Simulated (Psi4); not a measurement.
Someone meant to run SCAN/3-21G run with Psi4 1.11 on C4H10Zn, singlet, geometry from GFN2-xTB (such geometries of metal compounds can be far from the true shape).

Here is a job for Psi4.
```
memory 2 GB

molecule {
0 1
Zn   -0.30746635    0.04716029    0.62768990
C     1.31390756   -1.19685824    0.96147938
C     1.90057200   -1.54116347   -0.40799597
H     1.05371279   -2.12216509    1.47556822
H     2.08550385   -0.71498622    1.56321157
H     2.21105267   -0.64433962   -0.94464031
H     1.17887263   -2.07575537   -1.02592346
H     2.77961763   -2.18124983   -0.30053390
C    -1.48661245    1.23677694   -0.58987469
C    -0.76352145    1.35347508   -1.93213218
H    -1.64678273    2.23759983   -0.18841351
H    -2.47552791    0.80937270   -0.75924929
H    -0.62076556    0.37589875   -2.39316623
H     0.21393698    1.82253568   -1.81723591
H    -1.02370346    1.62861574   -2.24580085
}

set {
  basis 3-21g
}

energy('scan')
print_variables()
```

What the program printed (banner, timings and long lists left out):

```
   => Loading Basis Set <=

    Name: 3-21G
    Role: ORBITAL
    Keyword: BASIS

         ---------------------------------------------------------
                                   SCF
               by Justin Turney, Rob Parrish, Andy Simmonett
                          and Daniel G. A. Smith
                              RKS Reference
         ---------------------------------------------------------

  ==> Geometry <==

    Molecular point group: c1
    Full point group: C1

    Geometry (in Angstrom), charge = 0, multiplicity = 1:

       Center              X                  Y                   Z               Mass
    ------------   -----------------  -----------------  -----------------  -----------------
         ZN          -0.272234017847     0.044124058940     0.547225241043    63.929142010000
         C            1.349139892153    -1.199894471060     0.881014721043    12.000000000000
         C            1.935804332153    -1.544199701060    -0.488460628957    12.000000000000
         H            1.088945122153    -2.125201321060     1.395103561043     1.007825032230
         H            2.120736182153    -0.718022451060     1.482746911043     1.007825032230
         H            2.246285002153    -0.647375851060    -1.025104968957     1.007825032230
         H            1.214104962153    -2.078791601060    -1.106388118957     1.007825032230
         H            2.814849962153    -2.184286061060    -0.380998558957     1.007825032230
         C           -1.451380117847     1.233740708940    -0.670339348957    12.000000000000
         C           -0.728289117847     1.350438848940    -2.012596838957    12.000000000000
         H           -1.611550397847     2.234563598940    -0.268878168957     1.007825032230
         H           -2.440295577847     0.806336468940    -0.839713948957     1.007825032230
         H           -0.585533227847     0.372862518940    -2.473630888957     1.007825032230
         H            0.249169312153     1.819499448940    -1.897700568957     1.007825032230
         H           -0.988471127847     1.625579508940    -2.326265508957     1.007825032230

  Running in c1 symmetry.

  Rotational constants: A =      0.17286  B =      0.06395  C =      0.04857 [cm^-1]
  Rotational constants: A =   5182.25077  B =   1917.30115  C =   1455.98378 [MHz]
  Nuclear repulsion =  323.010771625875520

  Charge       = 0
  Multiplicity = 1
  Electrons    = 64
  Nalpha       = 32
  Nbeta        = 32

  ==> Algorithm <==

[...]
   @DF-RKS iter   6: -1927.34422842270760   -5.99759e-03   4.45150e-04 ADIIS/DIIS
   @DF-RKS iter   7: -1927.34471309919763   -4.84676e-04   2.98054e-04 ADIIS/DIIS
   @DF-RKS iter   8: -1927.34509482562112   -3.81726e-04   5.78971e-05 DIIS
   @DF-RKS iter   9: -1927.34510798619158   -1.31606e-05   1.79508e-05 DIIS
   @DF-RKS iter  10: -1927.34510921601668   -1.22983e-06   1.87818e-06 DIIS
   @DF-RKS iter  11: -1927.34510923121570   -1.51990e-08   7.64697e-07 DIIS
  Energy and wave function converged.

  ==> Post-Iterations <==

   Electrons on quadrature grid:
      Ntotal   =   64.0000104479 ; deviation = 1.045e-05

    Orbital Energies [Eh]
    ---------------------

    Doubly Occupied:

[...]
    Virtual:

[...]
    Final Occupation by Irrep:
              A
    DOCC [    32 ]
    NA   [    32 ]
    NB   [    32 ]

  @DF-RKS Final Energy: -1927.34510923121570

   => Energetics <=

    Nuclear Repulsion Energy =            323.0107716258755204
    One-Electron Energy =               -3324.6434333172587685
    Two-Electron Energy =                1171.0696975646360443
    DFT Exchange-Correlation Energy =     -96.7821451044682277
    Empirical Dispersion Energy =           0.0000000000000000
    VV10 Nonlocal Energy =                  0.0000000000000000
    Total Energy =                      -1927.3451092312157016

Computation Completed

Properties will be evaluated at   0.000000,   0.000000,   0.000000 [a0]

Properties computed using the SCF density matrix

 Multipole Moments:

 ------------------------------------------------------------------------------------
     Multipole            Electronic (a.u.)      Nuclear  (a.u.)        Total (a.u.)
 ------------------------------------------------------------------------------------

 L = 1.  Multiply by 2.5417464519 to convert [e a0] to [Debye]
 Dipole X            :         -4.9158757            4.8620189           -0.0538568
 Dipole Y            :          1.0115483           -1.0026918            0.0088565
 Dipole Z            :          9.1301129           -9.0071256            0.1229873
 Magnitude           :                                                    0.1345543

 ------------------------------------------------------------------------------------

  Variable Map:
  ----------------------------------------------------------------------------
[...]
  Array Variable Map:
  ----------------------------------------------------------------------------
[...]
[...]
```

Q: What went wrong, and how is it mended?

A: Atom 15 was placed far too close to atom 10. The run ends without an error, but with the wrong result: -1927.34511 Eh against -1928.35274 Eh for the correct input (632.3 kcal/mol). Signs: nuclear repulsion 323.01 Eh in place of 318.00 Eh. Mend: move it back to a bonding distance.
```diff
-H    -1.02370346    1.62861574   -2.24580085
+H    -1.34170370    1.96489878   -2.62917367
 }
```
